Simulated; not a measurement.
The numbers below are computed, except where a source is named.
All-electron atom: Tc4+ in [Kr] 4d3. Code: a radial shooting solver on a logarithmic mesh with Libxc functionals. Model: Dirac Kohn-Sham, BLYP, spin-unpolarised, spherical densities, point nucleus; open shells are shared between the two j in proportion to 2j + 1.

Spin-orbit splittings of the eigenvalues, e(l+1/2) - e(l-1/2), with zeta = 2 splitting/(2l+1) and mean radii in bohr:

shell,occ.,splitting (eV),zeta (eV),<r> j=l-1/2,<r> j=l+1/2
2p,6,118.3,78.88,0.1271,0.1318
3p,6,19.80,13.20,0.4090,0.4196
3d,10,3.809,1.524,0.3968,0.4002
4p,6,3.127,2.085,1.123,1.150
4d,3,0.3874,0.1549,1.440,1.450

Timing: the run behind this needed 0.1 s on one thread (processor not recorded).
